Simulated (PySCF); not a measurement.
Someone meant to run CASSCF(7,8)/cc-pVDZ run with PySCF on C2H2F2, charge +1, doublet, at a GFN2-xTB geometry (a state made from the parent by changing its charge; the spin is typed, not shown lowest).

The PySCF input:
```python
from pyscf import gto, scf, mcscf
import numpy

mol = gto.M(
    atom='''
C     1.387887   -0.188717   -0.075530
C     0.013906   -0.001891   -0.000757
F    -0.824928   -0.962626    0.051386
F    -0.539468    1.148149    0.022865
H     2.060325    0.668102   -0.117853
H     1.808475   -1.194159   -0.092689
''',
    basis='cc-pvdz',
    charge=1,
    spin=1,
    verbose=4,
)

mf = scf.ROHF(mol)
mf.kernel()
mc = mcscf.CASSCF(mf, 8, 7)
mc.fix_spin_(ss=0.75)
mc.max_cycle_macro = 1
mc.kernel()
occ = numpy.linalg.eigvalsh(mc.fcisolver.make_rdm1(mc.ci, mc.ncas, mc.nelecas))[::-1]
ss = mc.fcisolver.spin_square(mc.ci, mc.ncas, mc.nelecas)[0]
print('natural occupations', occ.round(4), ' <S^2>', round(ss, 4))
```

It wrote (shortened):

```
max_cycle_macro = 1
max_cycle_micro = 4
conv_tol = 1e-07
conv_tol_grad = None
orbital rotation max_stepsize = 0.02
orbital rotation threshold for CI restart = 0.01
augmented hessian ah_max_cycle = 30
augmented hessian ah_conv_tol = 1e-12
augmented hessian ah_linear dependence = 1e-14
augmented hessian ah_level shift = 1e-08
augmented hessian ah_start_tol = 2.5
augmented hessian ah_start_cycle = 3
augmented hessian ah_grad_trust_region = 3
kf_trust_region = 3
kf_interval = 4
ci_response_space = 4
ci_grad_trust_region = 3
with_dep4 0
natorb = False
canonicalization = True
sorting_mo_energy = False
ao2mo_level = 2
internal_rotation = False
******** <class 'pyscf.fci.addons.SpinPenaltyFCISolver'> ********
max. cycles = 50
conv_tol = 1e-08
davidson only = True
linear dependence = 1e-12
level shift = 0.001
max iter space = 12
nroots = 1
pspace_size = 400
spin = None
CASCI E = -275.431907935179  S^2 = 0.7500000
Set conv_tol_grad to 0.000316228
macro iter   1 ( 21 JK    4 micro), CASSCF E = -275.440376603510  dE = -8.46866833e-03  S^2 = 0.7500000
               |grad[o]|=0.00929  |grad[c]|=0.0155  |ddm|=0.0192  |maxRot[o]|=0.314
1-step CASSCF not converged,   1 macro ( 21 JK   4 micro) steps
CASSCF canonicalization
Density matrix diagonal elements [1.99892783 1.99359668 1.99032336 0.99750987 0.00351073 0.00330491
 0.00894825 0.00387837]
CASSCF energy = -275.440376603510
CASCI E = -275.440376603510  E(CI) = -13.6221111810227  S^2 = 0.7500000
natural occupations [1.9994e+00 1.9936e+00 1.9899e+00 9.9750e-01 8.9000e-03 5.5000e-03
 3.5000e-03 1.7000e-03]  <S^2> 0.75
```

### Question
Find the mistake and give the fix.

### Answer
max_cycle_macro is too small. The run doesn't converge: `1-step CASSCF not converged,   1 macro ( 21 JK   4 micro) steps`. Mend: leave the default.
```diff
 mc.fix_spin_(ss=0.75)
-mc.max_cycle_macro = 1
 mc.kernel()
```
The mended run converges to -275.49909 Eh.
